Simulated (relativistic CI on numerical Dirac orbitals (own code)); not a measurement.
**Sensitivity of the levels of Og14+ to α and to the nuclear radius**

Calculated at this level of theory: Dirac-Coulomb-Breit CI, KLI orbitals optimised for each configuration, derivatives by finite differences, unscaled Slater integrals, QED left out (own radial code, finite nucleus).

Configuration list (outside the closed core [Xe] 4f14 5d10 5f14): 6s2.6p6.6d4, 6s2.6p6.6d3.7s, 6s2.6p6.6d2.7s2, 6s2.6p6.6d3.6f, 6s2.6p5.6d5, 6s2.6p6.6d2.7p2, 6s2.6p6.6d3.7d, 6s.6p6.6d5. Levels of other configurations are missing.

With x = (α/α₀)² − 1 an excitation energy changes as ω = ω₀ + qx; K = 2q/ω₀ is the relative enhancement. Terms are leading LS components, so labels can repeat. The field-shift factor is F = δν/δ⟨r²⟩ for the transition from the lowest level.

Lowest level 6s2.6p6.6d4 3P_0.

```
           Level  ω₀ (cm⁻¹)  q (cm⁻¹)     K  F (GHz/fm²)
6s2.6p6.6d4 5D_1    58095.8     60240  2.07          104
6s2.6p6.6d4 3F_4    76439.0     60780  1.59         97.5
6s2.6p6.6d4 5D_2    77059.9     63910  1.66          122
6s2.6p6.6d4 3F_3    82351.0     63490  1.54          109
6s2.6p6.6d4 5D_0   128589.4    119400  1.86          209
6s2.6p6.6d4 5D_2   130200.2    112500  1.73          233
6s2.6p6.6d4 3H_4   133934.5    121000  1.81          207
6s2.6p6.6d4 5D_3   135465.4    119900  1.77          208
6s2.6p6.6d4 3H_5   142801.5    120000  1.68          204
6s2.6p6.6d4 3P_1   145178.2    114400  1.58          280
6s2.6p6.6d4 1I_6   148144.7    120500  1.63          203
6s2.6p6.6d4 3F_3   152014.1    115600  1.52          234
6s2.6p6.6d4 3D_2   153348.0    112000  1.46          290
```

At this charge energies of transitions that change n are usually good to better than 1 %, and those within a shell (Δn = 0) to a few per cent. Terms inside the open d or f shell come out 10 to 20 % too wide with unscaled integrals. Levels and lines within the n = 5 or 6 shells can be off by up to 10 % or somewhat more, and those that change n by about 2 %, since core polarisation is missing.
